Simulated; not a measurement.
A nudged elastic band was laid between two geometries of CH$_{3}$BO$_{3}$ (8 atoms, charge 0, multiplicity 1).

Level of theory: RKS B3LYP-D4/STO-3G.

| Item | Value |
| --- | --- |
| movable images | 9 |
| climbing image | yes |
| spring | 5.0 eV/Å² |
| optimiser | quadratic models (default) |
| start path | through a guess of the saddle point |
| force threshold | 0.05 eV/Å |
| iteration limit | 60 |
| end points | relaxed |

First end point:

```xyz
8
Properties=species:S:1:pos:R:3
B 0.874 1.319 0.288
O -0.172 0.503 0.612
C -0.391 -0.684 -0.207
O 0.274 -1.071 -1.187
O -1.529 -1.296 0.366
H 1.006 2.259 0.979
H 1.588 1.093 -0.618
H -1.651 -2.123 -0.233
```

Last end point:

```xyz
8
Properties=species:S:1:pos:R:3
B 0.849 1.198 0.246
O -0.390 0.733 0.570
C -0.735 -0.641 0.248
O -0.411 -0.871 -1.115
O -1.302 -1.419 1.037
H 1.045 2.327 0.503
H 1.674 0.513 -0.235
H -0.730 -1.838 -1.253
```

Task: Which bonds break or form, and what moves?

Result: Bonds broken: O5–H8. Bonds formed: O4–H8.

Task: What energy profile does the band end with?

Result: The run converged. The highest image is number 5 of 0 to 10, 1.45 eV above the first end and 1.42 eV above the last; the last end lies 0.03 eV above the first. A vibrational analysis at the climbing image gives one clearly imaginary mode, 1700i cm⁻¹: a first-order saddle point. The orbitals stay closed-shell, which can raise the energy where a bond breaks towards radicals; this wasn't checked here. Limits of this set-up: minimal basis.

```json
{"image": "0", "path coordinate (Å)": "0.00", "energy (eV)": "0.00", "O5–H8 (Å)": "1.03", "O4–H8 (Å)": "2.39"}
{"image": "1", "path coordinate (Å)": "0.30", "energy (eV)": "0.00", "O5–H8 (Å)": "1.03", "O4–H8 (Å)": "2.39"}
{"image": "2", "path coordinate (Å)": "0.60", "energy (eV)": "0.02", "O5–H8 (Å)": "1.03", "O4–H8 (Å)": "2.33"}
{"image": "3", "path coordinate (Å)": "0.90", "energy (eV)": "0.24", "O5–H8 (Å)": "1.04", "O4–H8 (Å)": "2.04"}
{"image": "4", "path coordinate (Å)": "1.20", "energy (eV)": "0.84", "O5–H8 (Å)": "1.09", "O4–H8 (Å)": "1.66"}
{"image": "5", "path coordinate (Å)": "1.50", "energy (eV)": "1.45", "O5–H8 (Å)": "1.30", "O4–H8 (Å)": "1.30"}
{"image": "6", "path coordinate (Å)": "1.78", "energy (eV)": "0.90", "O5–H8 (Å)": "1.63", "O4–H8 (Å)": "1.09"}
{"image": "7", "path coordinate (Å)": "2.06", "energy (eV)": "0.32", "O5–H8 (Å)": "1.99", "O4–H8 (Å)": "1.04"}
{"image": "8", "path coordinate (Å)": "2.34", "energy (eV)": "0.09", "O5–H8 (Å)": "2.28", "O4–H8 (Å)": "1.03"}
{"image": "9", "path coordinate (Å)": "2.61", "energy (eV)": "0.04", "O5–H8 (Å)": "2.38", "O4–H8 (Å)": "1.03"}
{"image": "10", "path coordinate (Å)": "2.89", "energy (eV)": "0.03", "O5–H8 (Å)": "2.40", "O4–H8 (Å)": "1.03"}
```

Task: What is the geometry of the highest image?

Result: 
```xyz
8
Properties=species:S:1:pos:R:3
B 0.877 1.282 0.291
O -0.295 0.653 0.636
C -0.602 -0.577 0.019
O -0.199 -1.066 -1.168
O -1.448 -1.492 0.512
H 1.046 2.323 0.806
H 1.644 0.798 -0.454
H -1.023 -1.921 -0.641
```

Task: What are the harmonic wavenumbers there?

Result: 1700i, 53, 255, 364, 520, 651, 688, 1016, 1096, 1099, 1278, 1376, 1463, 1536, 1736, 2468, 2975, 3131 cm⁻¹.

The band took 9 iterations and about 4 core-minutes.

Time of the run: 4.2 min on 1 thread of Intel(R) Xeon(R) Processor @ 2.50GHz (Skylake/Cascade Lake), with other jobs on the host, peak memory 0.1 GiB.
